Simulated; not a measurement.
# Worked example: GaHCl2 + SiH2(CH3)(SiH2) → GaHCl + CH7ClSi2

Species: GaHCl2 `[Cl][GaH][Cl]`, singlet; SiH2(CH3)(SiH2), doublet; GaHCl `[Cl][GaH]`, doublet; CH7ClSi2 `C[SiH2][SiH2]Cl`, singlet. A radical takes Cl: the energy is the difference in strength between the Ga–Cl bond broken and the Si–Cl bond made.

Shapes, held fixed at every level: PBE0-D4/def2-TZVP. Flexible molecules stand in one conformer, not always the lowest. Programs: an electronic-structure code. Electronic energies: no zero-point or thermal term.

At CCSD(T)/def2-TZVPP; 1 Eh = 2625.50 kJ/mol:

| species | energy (Eh) |
| --- | --- |
| GaHCl2 | -2843.625904 |
| SiH2(CH3)(SiH2) | -620.298020 |
| GaHCl | -2383.796112 |
| CH7ClSi2 | -1080.127896 |

Question: Work out ΔE of the reaction at this level.

Answer: 
1. Products less reactants: (-2383.796112) + (-1080.127896) − [(-2843.625904) + (-620.298020)] = -0.000084 Eh = -0.2 kJ/mol.

Other levels give -15.6 (B3LYP-D4/def2-TZVPP) to 0.0 kJ/mol (CCSD/def2-TZVPP). No measured value is set beside it here. Open shells run unrestricted. Relativity is left out for Ga. Outer-core shells of Ga are correlated in most correlated rows, in sets that cover them unevenly. That is about zero within the method's error.

Time and hardware: 23 timed runs behind this (inputs of 3 to 11 atoms) took 3.1 s to 1.7 min of wall time each (median 7 s), on 2 to 4 threads of AMD EPYC 7R13 or Arm Neoverse V1 (where recorded). Some hosts were shared, so the times are rough. The program was a development build.
